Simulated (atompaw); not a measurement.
**plutonium (Pu): one change to a PAW (atompaw) potential, before and after**

```
Element                 : Pu (Z = 94)
Generator               : atompaw 4.2.0.5
Type                    : PAW
Functional              : PBE
Relativity              : scalar-relativistic
Frozen core             : [Rn]
Valence charge          : 8
Reference configuration : 5f6 6d0 7s2 7p0
Partial waves           : 7s (bound): rc 3.00 bohr; 7s channel at 0.1 Ry: rc 3.00 bohr; 7p (bound, empty): rc 3.00 bohr; 7p channel at 3.2 Ry: rc 3.00 bohr; 6d (bound, empty): rc 3.00 bohr; 6d channel at 0.35 Ry: rc 3.00 bohr; 5f (bound): rc 1.50 bohr; 5f channel at 0.15 Ry: rc 1.50 bohr
Local potential         : troulliermartins scheme with l = 4 at 0.5 Ry, radius 2.30 bohr
Core correction         : smooth core density matched at 2.05 bohr
Augmentation charge     : besselshape compensation charge, radius 2.90 bohr; PAW radius 3.00 bohr; waves and projectors: custom rrkj gramschmidtortho
```

Change: reference 5f6 6d0 7s1.5 7p0.5.

Cutoffs: the cutoffs (Ry, on a coarse ladder) from which the occupation-weighted sum of valence levels, in a spherical-Bessel basis at the reference potential, stays within 10 and 1 mRy of its value at 400 Ry; they do not see the model core or the augmentation charge, which bear on the density cutoff.

What does the change do?

The potential gets neither clearly harder nor softer (70 Ry and 100 Ry → 70 Ry and 100 Ry); both files keep a bound ghost (p, s).

| quantity | base | changed |
| --- | --- | --- |
| cutoff, loose | 70 Ry | 70 Ry |
| cutoff, tight | 100 Ry | 100 Ry |
| bound ghosts | s, p | s, p |
| s: phases at 3.01 bohr within 0.05 rad from the reference energy up to (Ry; the scan ends near 5) | 0.5 | 0.4 |
| p: phases at 3.01 bohr within 0.05 rad from the reference energy up to (Ry; the scan ends near 5) | 0.7 | 0.6 |
| d: phases at 3.01 bohr within 0.05 rad from the reference energy up to (Ry; the scan ends near 5) | 2.6 | 2.6 |
| f: phases at 3.01 bohr within 0.05 rad from the reference energy up to (Ry; the scan ends near 5) | to the end of the scan | to the end of the scan |
| lowest overlap eigenvalue by channel | s 0.62, p 0.01, d 0.91, f 0.96 | s 0.62, p 0.01, d 0.90, f 0.96 |

 A true bound ghost makes a file unfit for plane-wave use even where its test errors are small: the radial tests pick states by their node count and pass the ghost by. The cutoffs see the waves, projectors and local potential, not the compensation charge or the core.

The phases are scanned on a grid, which can step over a narrow ghost, so a range of agreement may be shorter than given.

Of two timed runs behind this, the shorter took 25 s of wall time and the longer 26 s, on one thread (processor not recorded).
